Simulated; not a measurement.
The numbers below are computed, except where a source is named.
At4+, 81 electrons, occupied as [Hg] 6p1.

Code: a radial shooting solver on a logarithmic mesh with Libxc functionals. Model: Dirac Kohn-Sham, OLYP, spin-unpolarised, spherical densities, finite nucleus; open shells fill j = l - 1/2 first; Fermi nuclear charge, rms radius 5.5391 fm.

Energy parts (Ry):
part                        energy
total                  -45847.8542
kinetic                 54049.7758
electron-nucleus      -116332.2142
Hartree                 17279.2006
exchange-correlation     -844.6164

Orbitals (lengths in bohr, moments of r in powers of bohr):
orbital  occ.  eigenvalue (Ry)       <r^4>  small-component weight
1s1/2       2        -7034.247   2.959e-07                1.06e-01
2s1/2       2        -1277.302  0.00004169                2.46e-02
2p1/2       2        -1229.190  0.00002434                2.48e-02
2p3/2       4        -1038.162  0.00004100                2.15e-02
3s1/2       2        -314.0690    0.001496                8.34e-03
3p1/2       2        -292.1255    0.001286                8.30e-03
3p3/2       4        -249.0475    0.001884                7.36e-03
3d3/2       4        -213.1121    0.001220                7.25e-03
3d5/2       6        -204.0405    0.001366                7.01e-03
4s1/2       2        -76.35012     0.03193                2.92e-03
4p1/2       2        -66.69373     0.03325                2.83e-03
4p3/2       4        -55.92056     0.04766                2.46e-03
4d3/2       4        -40.21202     0.05316                2.26e-03
4d5/2       6        -38.19955     0.05902                2.17e-03
4f5/2       6        -17.70228     0.07811                1.82e-03
4f7/2       8        -17.22234     0.08251                1.78e-03
5s1/2       2        -16.75693      0.6892                8.38e-04
5p1/2       2        -13.29643      0.8875                7.50e-04
5p3/2       4        -11.09198       1.309                6.33e-04
5d3/2       4         -6.14047       2.853                4.52e-04
5d5/2       6         -5.84467       3.227                4.27e-04
6s1/2       2         -4.20903       19.04                1.84e-04
6p1/2       1         -3.30282       31.79                1.44e-04
6p3/2       0         -2.96024       46.34                1.21e-04
7s1/2       0         -1.84646       295.0                5.58e-05
5f5/2       0         -1.63966       82.12                9.70e-05
5f7/2       0         -1.62696       85.94                9.37e-05

The highest occupied level is 6p1/2 at -44.937 eV. Summed over all electrons, <r^2> = 39.40 bohr^2, which gives a Langevin (diamagnetic) susceptibility term of -31.2 x 10^-6 cm^3/mol. For comparison, the ionisation energy in NIST's Atomic Spectra Database is 50.390 eV (semi-empirical). In exact Kohn-Sham theory the highest level is minus the ionisation energy, but local and semilocal functionals leave it too shallow, through self-interaction and a potential that decays too fast; potentials with the right tail come closer.

Beside tabulated values, note that spin-unpolarised runs miss the spin-polarisation part of the exchange energy of open shells.

Cost: the calculation behind this took 0.17 s of wall time on one thread (processor not recorded).
